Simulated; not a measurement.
# Nudged elastic band run: AlFH$_{6}$O$_{3}$

input.yaml

```yaml
crystal:
  periodic: [false, false, false]
  atoms:
    - { symbol: Al, position_ang: [0.154038, -0.853342, 0.081801] }
    - { symbol: H, position_ang: [-1.801619, 1.807158, 0.213218] }
    - { symbol: O, position_ang: [1.127898, -1.250264, -1.294057] }
    - { symbol: O, position_ang: [-1.527719, -0.632952, -0.181423] }
    - { symbol: H, position_ang: [1.73876, 0.772504, 0.980665] }
    - { symbol: F, position_ang: [0.643049, -1.38013, 1.593839] }
    - { symbol: H, position_ang: [-1.923438, 2.510492, 0.426676] }
    - { symbol: O, position_ang: [1.176569, 0.837207, 0.188066] }
    - { symbol: H, position_ang: [0.786082, -1.81532, -1.994598] }
    - { symbol: H, position_ang: [-2.126641, -0.666336, 0.573494] }
    - { symbol: H, position_ang: [1.753321, 0.670982, -0.587682] }
basis:
  gaussian: { orbitals: "6-31G*" }
hamiltonian:
  xc: r2scan
  dispersion: d4
neb:
  order_check: false
  images: 7
  f_tol: 0.03
  max_iterations: 49
  final_atoms:
    - { symbol: Al, position_ang: [0.08236413, -0.92451073, 0.2664329] }
    - { symbol: H, position_ang: [-0.87860149, 1.78515094, -1.26252022] }
    - { symbol: O, position_ang: [0.41781117, -0.34850048, -1.33416479] }
    - { symbol: O, position_ang: [-1.56196672, -1.09378468, 0.7141729] }
    - { symbol: H, position_ang: [1.78571182, 0.42173121, 1.3507941] }
    - { symbol: F, position_ang: [1.20725681, -1.92809869, 0.99634637] }
    - { symbol: H, position_ang: [-1.20910892, 2.44796941, -1.19065217] }
    - { symbol: O, position_ang: [0.94621708, 0.71699468, 0.95490125] }
    - { symbol: H, position_ang: [-0.16396962, -0.57340709, -2.06831143] }
    - { symbol: H, position_ang: [-1.79040802, -1.63310013, 1.47934304] }
    - { symbol: H, position_ang: [1.16499375, 1.12955455, 0.09365705] }
  initial_path:
    images:
      - { positions_ang: [[0.154038, -0.853342, 0.081801], [-1.801619, 1.807158, 0.213218], [1.127898, -1.250264, -1.294057], [-1.527719, -0.632952, -0.181423], [1.73876, 0.772504, 0.980665], [0.643049, -1.38013, 1.593839], [-1.923438, 2.510492, 0.426676], [1.176569, 0.837207, 0.188066], [0.786082, -1.81532, -1.994598], [-2.126641, -0.666336, 0.573494], [1.753321, 0.670982, -0.587682]] }
      - { positions_ang: [[-0.01463218, -0.85227194, -0.03769816], [-1.47064593, 1.63727386, -0.01581393], [0.88931682, -1.3211696, -1.39685779], [-1.61660589, -0.74984989, -0.01950518], [1.55907541, 0.73767571, 1.02697447], [0.73428021, -1.1757594, 1.45325716], [-1.42131142, 2.2723119, 0.3152067], [1.10189252, 1.0966023, 0.37440183], [0.73492965, -1.86694564, -2.09629799], [-2.23672208, -0.823023, 0.70162961], [1.74072291, 1.0451547, -0.30529773]] }
      - { positions_ang: [[-0.18330236, -0.85120187, -0.15719732], [-1.13967287, 1.46738971, -0.24484585], [0.65073563, -1.39207519, -1.49965858], [-1.70549278, -0.86674779, 0.14241263], [1.37939082, 0.70284741, 1.07328394], [0.82551141, -0.97138879, 1.31267533], [-0.91918485, 2.0341318, 0.2037374], [1.02721605, 1.35599759, 0.56073765], [0.6837773, -1.91857127, -2.19799797], [-2.34680316, -0.97971, 0.82976522], [1.72812481, 1.4193274, -0.02291345]] }
      - { positions_ang: [[-0.35197254, -0.85013181, -0.27669649], [-0.8086998, 1.29750557, -0.47387778], [0.41215445, -1.46298079, -1.60245937], [-1.79437968, -0.98364568, 0.30433045], [1.19970623, 0.66801912, 1.11959341], [0.91674262, -0.76701819, 1.17209349], [-0.41705827, 1.7959517, 0.0922681], [0.95253957, 1.61539289, 0.74707348], [0.63262495, -1.97019691, -2.29969796], [-2.45688424, -1.13639701, 0.95790083], [1.71552672, 1.79350011, 0.25947082]] }
      - { positions_ang: [[-0.52064272, -0.84906175, -0.39619565], [-0.47772674, 1.12762142, -0.70290971], [0.17357326, -1.53388639, -1.70526015], [-1.88326657, -1.10054357, 0.46624827], [1.02002163, 0.63319082, 1.16590289], [1.00797382, -0.56264758, 1.03151166], [0.08506831, 1.5577716, -0.01920119], [0.87786309, 1.87478819, 0.93340931], [0.5814726, -2.02182254, -2.40139795], [-2.56696532, -1.29308401, 1.08603643], [1.70292863, 2.16767281, 0.5418551]] }
      - { positions_ang: [[-0.36989101, -0.867924, -0.23053851], [-0.57794543, 1.2920038, -0.84281233], [0.23463274, -1.23753991, -1.61248631], [-1.80294161, -1.09885385, 0.52822942], [1.21144418, 0.58032592, 1.21212569], [1.05779457, -0.90401036, 1.02272034], [-0.238476, 1.78032105, -0.31206394], [0.89495159, 1.58533981, 0.9387823], [0.39511205, -1.65971868, -2.31812632], [-2.372826, -1.37808804, 1.18436308], [1.56844491, 1.90814324, 0.42980558]] }
      - { positions_ang: [[-0.21913929, -0.88678624, -0.06488137], [-0.67816412, 1.45638618, -0.98271496], [0.29569222, -0.94119343, -1.51971247], [-1.72261664, -1.09716412, 0.59021058], [1.40286673, 0.52746102, 1.25834849], [1.10761532, -1.24537314, 1.01392901], [-0.5620203, 2.0028705, -0.60492668], [0.91204009, 1.29589143, 0.94415528], [0.20875149, -1.29761481, -2.23485469], [-2.17868667, -1.46309207, 1.28268974], [1.43396119, 1.64861368, 0.31775607]] }
      - { positions_ang: [[-0.06838758, -0.90564849, 0.10077577], [-0.7783828, 1.62076856, -1.12261759], [0.35675169, -0.64484696, -1.42693863], [-1.64229168, -1.0954744, 0.65219174], [1.59428927, 0.47459612, 1.3045713], [1.15743606, -1.58673591, 1.00513769], [-0.88556461, 2.22541996, -0.89778943], [0.92912859, 1.00644306, 0.94952827], [0.02239094, -0.93551095, -2.15158306], [-1.98454734, -1.5480961, 1.38101639], [1.29947747, 1.38908411, 0.20570656]] }
      - { positions_ang: [[0.08236413, -0.92451073, 0.2664329], [-0.87860149, 1.78515094, -1.26252022], [0.41781117, -0.34850048, -1.33416479], [-1.56196672, -1.09378468, 0.7141729], [1.78571182, 0.42173121, 1.3507941], [1.20725681, -1.92809869, 0.99634637], [-1.20910892, 2.44796941, -1.19065217], [0.94621708, 0.71699468, 0.95490125], [-0.16396962, -0.57340709, -2.06831143], [-1.79040802, -1.63310013, 1.47934304], [1.16499375, 1.12955455, 0.09365705]] }
```

Run as:

```bash
$ dft run input.yaml --threads 2 --pin off --max-ram 3072MiB --backend cpu --events-out ev --progress --plain --runs-dir out
```

Output, in part (warnings, iteration lines):

```
NEB end point (image 0): max|allowed force component| = 2.930e-2 eV/Å (the criterion of neb.relax_end_points is 1.000e-2)
NEB end point (image 8): max|allowed force component| = 2.540e-2 eV/Å (the criterion of neb.relax_end_points is 1.000e-2)
NEB iter   1: max|band force component| = 1.323e1 eV/Å  barrier→ = 3.2888 eV  barrier← = 3.2929 eV  Δτ_max = 0.2000 Å  (235 SCF iters)
NEB iter   2: max|band force component| = 3.839e0 eV/Å  barrier→ = 2.2996 eV  barrier← = 2.3036 eV  Δτ_max = 0.2000 Å  (196 SCF iters)
NEB iter   3: max|band force component| = 1.723e0 eV/Å  barrier→ = 2.1405 eV  barrier← = 2.1446 eV  Δτ_max = 0.2000 Å  (200 SCF iters)
NEB iter   4: max|band force component| = 1.186e0 eV/Å  barrier→ = 1.9701 eV  barrier← = 1.9741 eV  Δτ_max = 0.2000 Å  (189 SCF iters)
NEB iter   5: max|band force component| = 9.731e-1 eV/Å  barrier→ = 1.8854 eV  barrier← = 1.8895 eV  Δτ_max = 0.2000 Å  (191 SCF iters)
NEB iter   6: max|band force component| = 6.928e-1 eV/Å  barrier→ = 1.8321 eV  barrier← = 1.8361 eV  Δτ_max = 0.1996 Å  (189 SCF iters)
NEB iter   7: max|band force component| = 8.364e-1 eV/Å  barrier→ = 1.7093 eV  barrier← = 1.7134 eV  Δτ_max = 0.1006 Å  (197 SCF iters)
NEB iter   8: max|band force component| = 9.380e-1 eV/Å  barrier→ = 1.6283 eV  barrier← = 1.6324 eV  Δτ_max = 0.0508 Å  (186 SCF iters)
NEB iter   9: max|band force component| = 9.590e-1 eV/Å  barrier→ = 1.5210 eV  barrier← = 1.5251 eV  Δτ_max = 0.0505 Å  (187 SCF iters)
NEB iter  10: max|band force component| = 9.613e-1 eV/Å  barrier→ = 1.4105 eV  barrier← = 1.4146 eV  Δτ_max = 0.1034 Å  (190 SCF iters)
NEB iter  11: max|band force component| = 8.220e-1 eV/Å  barrier→ = 1.2109 eV  barrier← = 1.2150 eV  Δτ_max = 0.2000 Å  (189 SCF iters)
NEB iter  12: max|band force component| = 6.180e-1 eV/Å  barrier→ = 1.0655 eV  barrier← = 1.0696 eV  Δτ_max = 0.2000 Å  (192 SCF iters)
NEB iter  13: max|band force component| = 7.706e-1 eV/Å  barrier→ = 1.0901 eV  barrier← = 1.0941 eV  Δτ_max = 0.1020 Å  (186 SCF iters)
NEB iter  14: max|band force component| = 3.660e-1 eV/Å  barrier→ = 1.0945 eV  barrier← = 1.0986 eV  CI = image 4  Δτ_max = 0.1985 Å  (184 SCF iters)
NEB iter  15: max|band force component| = 2.524e-1 eV/Å  barrier→ = 1.0799 eV  barrier← = 1.0839 eV  CI = image 4  Δτ_max = 0.1012 Å  (192 SCF iters)
NEB iter  16: max|band force component| = 2.769e-1 eV/Å  barrier→ = 1.0609 eV  barrier← = 1.0649 eV  CI = image 4  Δτ_max = 0.0504 Å  (184 SCF iters)
NEB iter  17: max|band force component| = 1.670e-1 eV/Å  barrier→ = 1.0513 eV  barrier← = 1.0554 eV  CI = image 4  Δτ_max = 0.1016 Å  (180 SCF iters)
NEB iter  18: max|band force component| = 1.836e-1 eV/Å  barrier→ = 1.0610 eV  barrier← = 1.0651 eV  CI = image 4  Δτ_max = 0.1010 Å  (177 SCF iters)
NEB iter  19: max|band force component| = 1.910e-1 eV/Å  barrier→ = 1.0513 eV  barrier← = 1.0554 eV  CI = image 4  Δτ_max = 0.1004 Å  (179 SCF iters)
NEB iter  20: max|band force component| = 1.831e-1 eV/Å  barrier→ = 1.0591 eV  barrier← = 1.0631 eV  CI = image 4  Δτ_max = 0.1961 Å  (176 SCF iters)
NEB iter  21: max|band force component| = 1.102e-1 eV/Å  barrier→ = 1.0257 eV  barrier← = 1.0297 eV  CI = image 4  Δτ_max = 0.0995 Å  (177 SCF iters)
NEB iter  22: max|band force component| = 1.685e-1 eV/Å  barrier→ = 1.0514 eV  barrier← = 1.0554 eV  CI = image 4  Δτ_max = 0.0501 Å  (180 SCF iters)
NEB iter  23: max|band force component| = 1.776e-1 eV/Å  barrier→ = 1.0607 eV  barrier← = 1.0647 eV  CI = image 4  Δτ_max = 0.0506 Å  (181 SCF iters)
NEB iter  24: max|band force component| = 1.582e-1 eV/Å  barrier→ = 1.0671 eV  barrier← = 1.0712 eV  CI = image 4  Δτ_max = 0.0500 Å  (172 SCF iters)
NEB iter  25: max|band force component| = 1.365e-1 eV/Å  barrier→ = 1.0674 eV  barrier← = 1.0715 eV  CI = image 4  Δτ_max = 0.0500 Å  (178 SCF iters)
NEB iter  26: max|band force component| = 1.729e-1 eV/Å  barrier→ = 1.0598 eV  barrier← = 1.0639 eV  CI = image 4  Δτ_max = 0.0251 Å  (177 SCF iters)
NEB iter  27: max|band force component| = 1.448e-1 eV/Å  barrier→ = 1.0567 eV  barrier← = 1.0607 eV  CI = image 4  Δτ_max = 0.0252 Å  (181 SCF iters)
NEB iter  28: max|band force component| = 8.226e-2 eV/Å  barrier→ = 1.0540 eV  barrier← = 1.0581 eV  CI = image 4  Δτ_max = 0.0500 Å  (181 SCF iters)
NEB iter  29: max|band force component| = 9.114e-2 eV/Å  barrier→ = 1.0486 eV  barrier← = 1.0527 eV  CI = image 4  Δτ_max = 0.0250 Å  (180 SCF iters)
NEB iter  30: max|band force component| = 9.035e-2 eV/Å  barrier→ = 1.0458 eV  barrier← = 1.0499 eV  CI = image 4  Δτ_max = 0.0250 Å  (180 SCF iters)
NEB iter  31: max|band force component| = 8.655e-2 eV/Å  barrier→ = 1.0429 eV  barrier← = 1.0470 eV  CI = image 4  Δτ_max = 0.0250 Å  (180 SCF iters)
NEB iter  32: max|band force component| = 8.380e-2 eV/Å  barrier→ = 1.0400 eV  barrier← = 1.0441 eV  CI = image 4  Δτ_max = 0.0252 Å  (179 SCF iters)
NEB iter  33: max|band force component| = 6.715e-2 eV/Å  barrier→ = 1.0371 eV  barrier← = 1.0411 eV  CI = image 4  Δτ_max = 0.0252 Å  (178 SCF iters)
NEB iter  34: max|band force component| = 6.921e-2 eV/Å  barrier→ = 1.0340 eV  barrier← = 1.0381 eV  CI = image 4  Δτ_max = 0.0251 Å  (176 SCF iters)
NEB iter  35: max|band force component| = 7.118e-2 eV/Å  barrier→ = 1.0310 eV  barrier← = 1.0350 eV  CI = image 4  Δτ_max = 0.0251 Å  (174 SCF iters)
NEB iter  36: max|band force component| = 7.357e-2 eV/Å  barrier→ = 1.0279 eV  barrier← = 1.0319 eV  CI = image 4  Δτ_max = 0.0251 Å  (181 SCF iters)
NEB iter  37: max|band force component| = 7.318e-2 eV/Å  barrier→ = 1.0247 eV  barrier← = 1.0287 eV  CI = image 4  Δτ_max = 0.0251 Å  (181 SCF iters)
NEB iter  38: max|band force component| = 7.289e-2 eV/Å  barrier→ = 1.0215 eV  barrier← = 1.0255 eV  CI = image 4  Δτ_max = 0.0504 Å  (182 SCF iters)
NEB iter  39: max|band force component| = 5.887e-2 eV/Å  barrier→ = 1.0148 eV  barrier← = 1.0189 eV  CI = image 4  Δτ_max = 0.0503 Å  (180 SCF iters)
NEB iter  40: max|band force component| = 1.322e-1 eV/Å  barrier→ = 1.0174 eV  barrier← = 1.0215 eV  CI = image 4  Δτ_max = 0.0250 Å  (177 SCF iters)
NEB iter  41: max|band force component| = 1.610e-1 eV/Å  barrier→ = 1.0245 eV  barrier← = 1.0285 eV  CI = image 4  Δτ_max = 0.0500 Å  (183 SCF iters)
NEB iter  42: max|band force component| = 1.672e-1 eV/Å  barrier→ = 1.0246 eV  barrier← = 1.0287 eV  CI = image 4  Δτ_max = 0.0995 Å  (181 SCF iters)
NEB iter  43: max|band force component| = 2.766e-1 eV/Å  barrier→ = 1.0122 eV  barrier← = 1.0162 eV  CI = image 4  Δτ_max = 0.0986 Å  (185 SCF iters)
NEB iter  44: max|band force component| = 3.810e-1 eV/Å  barrier→ = 1.0072 eV  barrier← = 1.0112 eV  CI = image 4  Δτ_max = 0.0997 Å  (189 SCF iters)
NEB iter  45: max|band force component| = 3.912e-1 eV/Å  barrier→ = 0.9870 eV  barrier← = 0.9911 eV  CI = image 4  Δτ_max = 0.1999 Å  (184 SCF iters)
NEB iter  46: max|band force component| = 3.220e-1 eV/Å  barrier→ = 0.9567 eV  barrier← = 0.9608 eV  CI = image 4  Δτ_max = 0.1758 Å  (192 SCF iters)
NEB iter  47: max|band force component| = 3.037e-1 eV/Å  barrier→ = 0.9753 eV  barrier← = 0.9794 eV  CI = image 4  Δτ_max = 0.1986 Å  (195 SCF iters)
NEB iter  48: max|band force component| = 3.847e-1 eV/Å  barrier→ = 0.9415 eV  barrier← = 0.9456 eV  CI = image 4  Δτ_max = 0.1005 Å  (183 SCF iters)
NEB iter  49: max|band force component| = 3.310e-1 eV/Å  barrier→ = 0.9515 eV  barrier← = 0.9555 eV  CI = image 4  Δτ_max = 0.1033 Å  (186 SCF iters)
Error: NEB band did not converge after 49 iterations: max|band force component| = 3.31e-1 eV/Å (threshold 3.0e-2); raise `neb.max_iterations` in a new run, which can start from the last band evaluated (`neb.initial_path`, with `crystal.atoms` and `neb.final_atoms` set to its first and last images), …
```

The run ended unconverged. The band didn't meet its force threshold, so its energies are provisional: the largest band force was still 0.33 eV/Å, and over the last iterations the top moved between 0.94 and 0.98 eV. Neighbouring images lie up to 2.0 Å apart, so the band is torn or far too coarse.

Final band:

```json
{"image": "0", "path coordinate (Å)": "0.00", "energy (kcal/mol)": "0.0"}
{"image": "1", "path coordinate (Å)": "1.03", "energy (kcal/mol)": "1.3"}
{"image": "2", "path coordinate (Å)": "2.06", "energy (kcal/mol)": "7.9"}
{"image": "3", "path coordinate (Å)": "3.10", "energy (kcal/mol)": "17.8"}
{"image": "4", "path coordinate (Å)": "4.15", "energy (kcal/mol)": "21.9"}
{"image": "5", "path coordinate (Å)": "6.18", "energy (kcal/mol)": "5.6"}
{"image": "6", "path coordinate (Å)": "8.21", "energy (kcal/mol)": "0.3"}
{"image": "7", "path coordinate (Å)": "10.25", "energy (kcal/mol)": "0.7"}
{"image": "8", "path coordinate (Å)": "12.28", "energy (kcal/mol)": "-0.1"}
```

The run took 16 min on 2 threads of Arm Neoverse V2 (shared host), peak memory 0.15 GiB.
